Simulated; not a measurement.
Stepwise reaction of `C[O][Ga]([SH])[O]C` with hydrogen, as a gas-phase model of exchange steps in deposition or etching. ΔE in kJ/mol.

Computed with an electronic-structure code on PBE0-D4/def2-TZVP structures; ΔE is electronic, products minus reactants. CBS: MP2 limit from def2 TZ/QZ plus the TZ coupled-cluster correction, frozen cores. This one scheme is used for every species. DFT in def2-TZVPP. B3LYP here is the variant with VWN-RPA as its local correlation; programs differ in this. For Ga outer-core shells are correlated without core-valence functions, which leaves a few kJ/mol of doubt a bond. Scalar relativity is left out up to krypton. One conformer a species, not always the lowest.

| step | reaction | PBE-D4 | B3LYP-D4 | ωB97M-V | CCSD(T)/CBS |
| --- | --- | --- | --- | --- | --- |
| 1 | `C[O][Ga]([SH])[O]C` + H₂ → `C[O][GaH][SH]` + CH₃OH | 24.2 | 28.8 | 24.3 | 31.2 |
| 2 | `C[O][GaH][SH]` + H₂ → `[SH][GaH2]` + CH₃OH | 40.0 | 41.8 | 36.5 | 42.2 |

Q: By hand: ΔE of the 2 steps together at CCSD(T)/CBS.

A: (31.2) + (42.2) = 73.4 kJ/mol, or 36.7 kJ/mol a step.

In ΔE each step is higher than the one before. All are uphill at CCSD(T)/CBS. PBE-D4 differs from CCSD(T)/CBS by -7.0 to -2.2 kJ/mol a step. Isolated molecules leave out the surface, adducts and barriers. Largest T1 diagnostic: 0.014.

Wall-clock times of runs on species here (2 to 13 atoms): PBE-D4/def2-TZVPP single point (5 runs), 0.1 to 3.4 s each on 2 to 4 threads, plus one NVIDIA H100 GPU for one of the runs; PBE0-D4/def2-TZVP vibrational analysis (4 runs), 0.15 s to 2.3 min each on 2 to 4 threads. The processor was AMD EPYC 7R13 (where recorded). Some hosts and some GPUs were shared with other jobs. The program was a development build.
